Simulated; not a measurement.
PBE exchange is replaced step by step with exact exchange (0 % is PBE, 25 % PBE0; no dispersion term), basis def2-SVP. System: [Cr(C6H5Me)2]+ (C₁₄H₁₆Cr⁺). Total charge 1; doublet. Geometry: PBE-D4/def2-SVP, each spin state at its own.

Geometry of the doublet:

```xyz
31

Cr    0.178   -0.058    0.051
C     0.362   -0.016   -2.109
C    -0.101   -0.963   -3.179
C    -0.479    1.053   -1.654
C    -0.042    1.956   -0.637
C     1.246    1.799   -0.047
C     2.093    0.734   -0.479
C     1.651   -0.162   -1.499
H     0.204   -0.573   -4.173
H     0.353   -1.966   -3.066
H    -1.203   -1.068   -3.190
H    -1.500    1.140   -2.053
H    -0.727    2.730   -0.263
H     1.558    2.451    0.781
H     3.058    0.563    0.017
H     2.283   -1.017   -1.779
C    -0.765    0.146    1.993
C    -1.082    1.346    2.839
C    -1.702   -0.346    1.027
C    -1.404   -1.488    0.221
C    -0.151   -2.153    0.361
C     0.800   -1.670    1.310
C     0.493   -0.532    2.115
H    -1.577    1.015    3.777
H    -0.169    1.902    3.127
H    -1.777    2.040    2.327
H    -2.642    0.201    0.862
H    -2.114   -1.811   -0.553
H     0.108   -2.990   -0.302
H     1.794   -2.134    1.377
H     1.256   -0.129    2.797
```

At PBE with 50 % exact exchange/def2-SVP the charge 1 doublet is spin-contaminated (final ⟨S²⟩ up to 0.88, 0.75 for a pure state). At PBE with 35 % exact exchange/def2-SVP, PBE with 50 % exact exchange/def2-SVP the charge 1 quartet is spin-contaminated (final ⟨S²⟩ up to 4.04, 3.75 for a pure state).

HOMO and LUMO are taken over both spins.

```json
{"exact exchange (%)": "5", "HOMO (eV)": "-8.96", "LUMO (eV)": "-7.22", "gap (eV)": "1.74", "⟨S²⟩": "0.774", "quartet − doublet (kJ/mol)": "117.5"}
{"exact exchange (%)": "10", "HOMO (eV)": "-9.14", "LUMO (eV)": "-6.85", "gap (eV)": "2.29", "⟨S²⟩": "0.779", "quartet − doublet (kJ/mol)": "105.4"}
{"exact exchange (%)": "15", "HOMO (eV)": "-9.32", "LUMO (eV)": "-6.49", "gap (eV)": "2.83", "⟨S²⟩": "0.784", "quartet − doublet (kJ/mol)": "93.3"}
{"exact exchange (%)": "50", "HOMO (eV)": "-10.48", "LUMO (eV)": "-4.05", "gap (eV)": "6.43", "⟨S²⟩": "0.876", "quartet − doublet (kJ/mol)": "6.3"}
```

Question: Estimate the row for 35 %.

Answer: 
```tsv
exact exchange (%)	HOMO (eV)	LUMO (eV)	gap (eV)	⟨S²⟩	quartet − doublet (kJ/mol)
35	-10.01	-5.06	4.94	0.821	43.8
```

Run times: 10 timed runs behind this (inputs of 31 atoms) took 3.6 to 6.5 s of wall time each (median 3.9 s), on one NVIDIA H100 GPU, with 2 threads of AMD EPYC 7R13. Launch command: `dft run in.yaml --threads 2 --pin off --events-out ev --progress --plain --max-ram 22528MiB --backend cuda --devices 0, --max-vram 18GiB`. The hosts and some GPUs were shared, and the program was a development build.
